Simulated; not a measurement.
Program: an electronic-structure code.

Input:

```yaml
crystal:
  periodic: [false, false, false]
  atoms:
    - { symbol: B, position_ang: [-0.010719, 0.438156, 0.004095] }
    - { symbol: F, position_ang: [-0.01469, 0.760308, 1.290752] }
    - { symbol: F, position_ang: [1.138365, 0.312692, -0.644383] }
    - { symbol: F, position_ang: [-1.156437, 0.260036, -0.638003] }
    - { symbol: H, position_ang: [0.092786, -2.345067, 0.732147] }
    - { symbol: H, position_ang: [0.062095, -1.952024, 1.389592] }
basis:
  gaussian: { orbitals: def2-SVP }
hamiltonian:
  xc: blyp
  dispersion: d4
neb:
  order_check: false
  images: 2
  f_tol: 0.03
  max_iterations: 8
  climbing: true
  final_atoms:
    - { symbol: B, position_ang: [-0.010719, 0.438156, 0.004095] }
    - { symbol: F, position_ang: [-0.01469, 0.760308, 1.290752] }
    - { symbol: F, position_ang: [1.138365, 0.312692, -0.644383] }
    - { symbol: F, position_ang: [-1.156437, 0.260036, -0.638003] }
    - { symbol: H, position_ang: [0.092786, -2.345067, 0.732147] }
    - { symbol: H, position_ang: [0.062095, -1.952024, 1.389592] }
  initial_path: idpp
```

Launched with:

```bash
$ dft run input.yaml --threads 1 --pin off --max-ram 2048MiB --backend cpu --events-out ev --progress --plain --runs-dir out
```

Task: What does the program answer?

Result: The input was rejected before any iteration.

```
Error: invalid value for `neb.final_atoms`: is identical to crystal.atoms — the two endpoints must differ for a path to exist
```

Run time: the BLYP-D4/def2-SVP path search behind this (6 atoms in its input) lasted 0.02 s of wall time on one thread of Intel Xeon 6975P-C (Granite Rapids). The host was shared with other jobs. The program was a development build.
